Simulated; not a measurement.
Reaction (formal exchange of groups at the Si–C bond): `C=C[Si](O)(O)[SiH3]` + `CC(=O)O[SiH3]` → `O[Si](O)([SiH3])O[SiH3]` + `C=CC(C)=O`

Isolated molecules relaxed with PBE0-D4/def2-TZVP; ΔE leaves out vibrations. CCSD(T)/CBS adds triple-zeta CCSD(T) − MP2 to the extrapolated MP2 energy (def2 sets, frozen cores). DFT in def2-TZVPP. B3LYP here is the variant with VWN-RPA as its local correlation; programs differ in this. Each species was taken in one conformer, which may not be the lowest.

```json
{"level": "PBE-D4", "ΔE (kJ/mol)": "-84.3", "difference from CCSD(T)/CBS": "19.5"}
{"level": "ωB97X-V", "ΔE (kJ/mol)": "-93.1", "difference from CCSD(T)/CBS": "10.7"}
{"level": "PBE", "ΔE (kJ/mol)": "-83.4", "difference from CCSD(T)/CBS": "20.4"}
{"level": "r2SCAN", "ΔE (kJ/mol)": "-94.2", "difference from CCSD(T)/CBS": "9.6"}
{"level": "B3LYP", "ΔE (kJ/mol)": "-99.2", "difference from CCSD(T)/CBS": "4.6"}
{"level": "HF/def2-TZVPP", "ΔE (kJ/mol)": "-111.0", "difference from CCSD(T)/CBS": "-7.2"}
{"level": "CCSD(T)/def2-TZVPP", "ΔE (kJ/mol)": "-99.8", "difference from CCSD(T)/CBS": "4.0"}
{"level": "MP2/def2-QZVPP", "ΔE (kJ/mol)": "-104.8", "difference from CCSD(T)/CBS": "-1.0"}
{"level": "MP2/CBS(def2)", "ΔE (kJ/mol)": "-105.6", "difference from CCSD(T)/CBS": "-1.8"}
{"level": "CCSD/CBS(def2)", "ΔE (kJ/mol)": "-106.9", "difference from CCSD(T)/CBS": "-3.1"}
{"level": "CCSD(T)/CBS", "ΔE (kJ/mol)": "-103.8", "difference from CCSD(T)/CBS": "0"}
```

Largest T1 diagnostic among the species: 0.014.

In def2-TZVPP, CCSD(T) changes the Hartree–Fock value by +11.3 kJ/mol (the triples alone add +3.0 kJ/mol) and MP2 changes it by +9.5 kJ/mol. From PBE to PBE0 (25 % exact exchange), in def2-TZVPP and without D4, ΔE moves by −6.6 kJ/mol.

CCSD(T)/CBS has its own doubt, a few kJ/mol and more with outer-core shells, so smaller differences from it don't rank the levels.

Wall times of runs on species here (11 to 14 atoms): PBE0-D4/def2-TZVPP single point (4 runs), 1.9 to 2.7 s each on 2 to 4 threads, plus one NVIDIA H100 GPU for 2 of the runs; PBE0-D4/def2-TZVP vibrational analysis (2 runs), 2 to 2.3 min each on 4 threads. They ran on AMD EPYC 7R13 or Arm Neoverse V1 (where recorded). Some hosts and some GPUs were shared with other jobs. The program was a development build.
